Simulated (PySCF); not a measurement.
Input for PySCF:
```python
from pyscf import gto, scf, dft

mol = gto.Mole()
mol.atom = '''
    O     0.311912   -1.535401    1.313656
    Si    0.077736   -0.315095    0.283110
    Se   -0.869615   -1.308477   -1.559419
    Se   -1.321522    1.154719    1.414556
    Se    2.103352    0.656665   -0.284551
    H     0.772398   -1.436811    2.144718
    H    -1.880831   -1.957283   -0.781952
    H    -1.252330    2.200063    0.436272
    H     1.761853    0.789742   -1.671774
'''
mol.basis = 'def2-sv(p)'
mol.charge = 0
mol.spin = 0
mol.verbose = 4
mol.max_memory = 1800
mol.build()

mf = dft.RKS(mol)
mf.xc = 'b3lyp'
mf = mf.density_fit(auxbasis='def2-universal-jkfit')
mf.kernel()
```

Question: Give the number of basis functions at the level DF-B3LYP/def2-SV(P) run with PySCF.

Answer: 136

Question: Estimate the Mulliken (on the basis functions themselves) charges in atom order that DF-B3LYP/def2-SV(P) returns for this input.

Answer: O1 -0.51, Si2 0.62, Se3 -0.27, Se4 -0.28, Se5 -0.29, H6 0.34, H7 0.14, H8 0.12, H9 0.13

Question: Estimate the total energy that DF-B3LYP/def2-SV(P) returns for this input.

Answer: -7570.9690 Eh

Question: What dipole moment does DF-B3LYP/def2-SV(P) give?

Answer: 0.76 D

Question: Give the HOMO energy at the level DF-B3LYP/def2-SV(P).

Answer: -6.40 eV
